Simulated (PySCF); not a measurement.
ClGeH₃Mg. Atoms are numbered in the order given.

```xyz
6

Mg     0.0000     0.0000    -0.8482
Cl     0.0000     0.0000    -3.0441
Ge     0.0000     0.0000     1.7179
H      1.2334     0.7121     2.3189
H     -1.2334     0.7121     2.3189
H      0.0000    -1.4242     2.3189
```

The structure is a stationary point at B3LYP-D3(BJ)/def2-TZVP.

Level of theory: PySCF with r2SCAN/def2-TZVPD.

Atomic charges (e):

```csv
atom,IAO,meta-Löwdin
Mg1,1.39,(withheld)
Cl2,-0.82,(withheld)
Ge3,-0.40,(withheld)
H4,-0.06,(withheld)
H5,-0.06,(withheld)
H6,-0.06,(withheld)
```

**Question.** Some entries are withheld; supply them. (The exact figures need the calculation; the answer reports its results.)

**Answer.** 
- Mg1, meta-Löwdin: 1.29
- Cl2, meta-Löwdin: -0.79
- Ge3, meta-Löwdin: -0.41
- H4, meta-Löwdin: -0.03
- H5, meta-Löwdin: -0.03
- H6, meta-Löwdin: -0.03
